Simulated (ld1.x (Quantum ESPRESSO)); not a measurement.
# A failed generation for californium

Input:

```
&input
   title='Cf', zed=98., rel=1, dft='PW91', iswitch=3,
   config='[Rn] 5f10 6d0 7s2 7p0',
   nld=4, rlderiv=3.10, eminld=-6.0, emaxld=5.0, deld=0.02
 /
 &inputp
   pseudotype=2, tm=.true., lloc=2,
   nlcc=.false.,
   file_pseudopw='Cf.UPF', file_wfcaegen='ae.wfc', file_wfcncgen='nc.wfc', file_beta='beta', file_chi='chi'
 /
4
6S  1  0   2.00   0.00  2.05  2.05  0.0
6P  2  1   6.00   0.00  2.00  2.00  0.0
5F  4  3  10.00   0.00  1.25  1.25  0.0
6D  3  2   0.00   0.00  2.85  2.85  0.0
 &test
   configts(1)='5f10 6s2 6p6 6d0 7s2 7p0'
 /
```

```bash
ld1.x < Cf.in > Cf.out
```

End of the output:

```
       Warning: n=2, l=0 expected 1 nodes, found 2
       Setting wfc to zero for this iteration
       (This warning will only be printed once per wavefunction)

 %%%%%%%%%%%%%%%%%%%%%%%%%%%%%%%%%%%%%%%%%%%%%%%%%%%%%%%%%%%%%%%%%%%%%%%%%%%%%%
     Error in routine run_pseudo (1):
     Errors in PS-KS equation
 %%%%%%%%%%%%%%%%%%%%%%%%%%%%%%%%%%%%%%%%%%%%%%%%%%%%%%%%%%%%%%%%%%%%%%%%%%%%%%

     stopping ...
```

Q: Why did it fail, and what change makes it run?

A: The run stopped because the pseudo-atom solver did not find the valence states with the expected number of nodes, which is the usual sign of a ghost state. A run that differs only in the following succeeds: reference 5f9 6s2 6p6 6d0 7s0 7p0. Other answers can fit too; this one was computed.

Timing: of two timed runs behind this (1 unconverged or failed), the shorter lasted 0.7 s of wall time and the longer 7.5 s, on one thread (processor not recorded). The version of Quantum ESPRESSO was 7.5.
